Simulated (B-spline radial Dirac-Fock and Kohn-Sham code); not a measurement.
Method: one-electron (LDA, Dirac) transition rates at Dirac-Fock energies. Computed with an atomic code on a B-spline grid. Free neutral atoms.

**Question.** Order these holes by fluorescence yield, smallest first.
A. Mo K (1s)
B. Pa L3 (2p3/2)
C. Am M4 (3d3/2)
D. K L2 (2p1/2)
E. Cu L3 (2p3/2)

**Answer.** D (0.000182), E (0.00935), C (0.0543), B (0.429), A (0.764).
